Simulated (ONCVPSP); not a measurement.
## What one change does to a pseudopotential (mendelevium (Md), ONCV)

* Element: mendelevium
* Generator: ONCVPSP 4.0.1
* Type: optimised norm-conserving Vanderbilt (ONCV)
* Functional: BLYP
* Relativity: scalar-relativistic
* Frozen core: [Xe] 4f14 5d10
* Valence charge: 23
* Reference configuration: 5f13 6s2 6p6 7s1 (charge +1)
* Partial waves: 6s+7s: rc 2.25 bohr, ncon 4, nbas 8, qcut 6.8 1/bohr, 2 projectors; 6p: rc 1.75 bohr, ncon 4, nbas 9, qcut 5.5 1/bohr, 1 projector; d scattering state at 0.24 Ha: rc 2.25 bohr, ncon 4, nbas 7, qcut 4.3 1/bohr, 2 projectors, debl 3.7 Ha; 5f: rc 1.35 bohr, ncon 3, nbas 8, qcut 10.3 1/bohr, 2 projectors, debl 3.3 Ha
* Local potential: polynomial inside 0.85 bohr (lpopt 5, dvloc0 0 Ha)
* Core correction: Teter function, fcfact 5.25, rcfact 1.8

In the d channel the program set the typed energies aside and used 0.050, 3.750 Ha.

Change: core correction Teter function, fcfact 5.25, rcfact 1.54.

Cutoffs: the cutoffs (Ha) at which the residual kinetic energy of the hardest occupied pseudo-wave falls to 1 and 0.1 mHa per electron; they do not see the model core or the augmentation charge, which bear on the density cutoff. Errors are all-electron minus pseudo energies relative to the spin-unpolarised reference configuration.

Question: Predict the effect on cutoff, ghosts and configuration errors.

Answer: The potential gets neither clearly harder nor softer (50 Ha and 119 Ha → 50 Ha and 119 Ha); both files keep a bound ghost (d, p, s); of the 3 tests that both files solve, the error grows in 2 and shrinks in 1 by more than 15 % and 0.3 meV (median size 12.2 → 9.5 meV). A model core, the more so a compact one, raises the density cutoff, which this test does not measure.

```csv
quantity,base,changed
"cutoff, loose",50 Ha,50 Ha
"cutoff, tight",119 Ha,119 Ha
bound ghosts,"s, p, d","s, p, d"
GHOST(+) flags under 300 eV,s at 117.7 eV,s at 117.7 eV
tests with a reliable result,3 of 4,3 of 4
"error for 5f13 6s2 6p6 7s2, meV [ΔE -6.82 eV]",+4.4,+5.3
"error for 5f13 6s2 6p6 7s0, meV [ΔE 12.94 eV]",-12,-9.5
"error for 5f12 6s2 6p6 7s0, meV [ΔE 40.70 eV]",+24,+54
s: phases at 2.28 bohr within 0.05 rad from the reference energy up to (Ha; the scan ends near 5),3.5,3.5
p: phases at 1.77 bohr within 0.05 rad from the reference energy up to (Ha; the scan ends near 5),1.4,1.4
d: phases at 2.28 bohr within 0.05 rad from the reference energy up to (Ha; the scan ends near 5),to the end of the scan,to the end of the scan
f: phases at 1.37 bohr within 0.05 rad from the reference energy up to (Ha; the scan ends near 5),to the end of the scan,to the end of the scan
"rms error of d²Exc/dni dnj with the model core, mHa",3.85,2.10
```

 A true bound ghost makes a file unfit for plane-wave use even where its test errors are small: the radial tests pick states by their node count and pass the ghost by.

Run times: of two timed runs behind this, the shorter needed 7.5 s of wall time and the longer 7.6 s, on one thread (processor not recorded).
